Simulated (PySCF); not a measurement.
Intended: NP, charge -1, doublet, geometry from GFN2-xTB (a state made from the parent by changing its charge; the spin is typed, not shown lowest) (in this run its highest filled SCF level lies above zero, so its values depend strongly on the basis, on diffuse functions most of all), DF-MP2/cc-pVDZ in PySCF.

Input for PySCF:
```python
from pyscf import gto, scf, mp

mol = gto.M(
    atom='''
N    -0.00000000   -0.00000000   -1.03321472
P     0.00000000    0.00000000    0.48216687
''',
    basis='cc-pvdz',
    charge=-1,
    spin=1,
    verbose=3,
)

mf = scf.UHF(mol)
mf = mf.density_fit(auxbasis='def2-universal-jkfit')
mf.kernel()

pt = mp.MP2(mf, frozen=[1, 2, 3, 4, 5, 6])
pt.kernel()
print('E(MP2) = %.10f' % pt.e_tot)
```

Output, abridged:

```
converged SCF energy = -395.110319795813  <S^2> = 0.78996855  2S+1 = 2.039577
E(DFUMP2) = -395.320165356448  E_corr = -0.209845560634605
E(SCS-DFUMP2) = -395.310892043856  E_corr = -0.20057224804289
E(MP2) = -395.3201653564
```

Q: What went wrong, and how is it mended?

A: The frozen orbitals were listed from 1, but PySCF counts from 0. The run ends without an error, but with the wrong result: -395.32017 Eh against -395.37635 Eh for the correct input (35.26 kcal/mol). Signs: MP2 correlation energy -0.2098 Eh in place of -0.2660 Eh. Mend: frozen=6.
```diff
-pt = mp.MP2(mf, frozen=[1, 2, 3, 4, 5, 6])
+pt = mp.MP2(mf, frozen=6)
 pt.kernel()
```
